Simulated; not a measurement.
Isolated molecules relaxed with PBE0-D4/def2-TZVP; ΔE leaves out vibrations. CCSD(T)/CBS is the MP2 limit (def2-TZVPP, def2-QZVPP) plus CCSD(T) − MP2 in def2-TZVPP, frozen cores. Functionals use def2-TZVPP. Each species was taken in one conformer, which may not be the lowest. Close contacts that the SMILES don't draw, and that count in the energies: Al···F 2.03 Å in `N[SiH](F)[CH2][AlH2]`.

Reaction (redistribution): `[AlH2][NH][SiH3]` + `NC[SiH](N)F` → `N[SiH](F)[CH2][AlH2]` + `NN[SiH3]`

CCSD(T)/CBS gives +164.7 kJ/mol.

**Question.** Another level gave +145.8 kJ/mol. Which?
A. PBE/def2-TZVPP
B. CCSD/def2-TZVPP
C. HF/def2-TZVPP
D. r2SCAN-D4/def2-TZVPP

**Answer.** A. PBE 145.8, HF/def2-TZVPP 181.9, CCSD/def2-TZVPP 169.0, r2SCAN-D4 153.9 kJ/mol.

Largest T1 diagnostic among the species: 0.011.

In def2-TZVPP, CCSD(T) changes the Hartree–Fock value by −15.6 kJ/mol (the triples alone add −2.7 kJ/mol) and MP2 changes it by −11.2 kJ/mol. From PBE to PBE0 (25 % exact exchange), in def2-TZVPP and without D4, ΔE moves by +4.5 kJ/mol.

CCSD(T)/CBS has its own doubt, a few kJ/mol and more with outer-core shells, so smaller differences from it don't rank the levels.

Wall-clock times of runs on species here (9 to 12 atoms): PBE0-D4/def2-TZVPP single point (4 runs), 1.3 to 3.1 s each; PBE0-D4/def2-TZVP vibrational analysis (3 runs), 46 s to 3.4 min each. They ran on 2 to 4 threads of various AMD EPYC, Arm Neoverse and Intel Xeon processors (where recorded). Some hosts were shared, so the times are rough. The program was a development build.
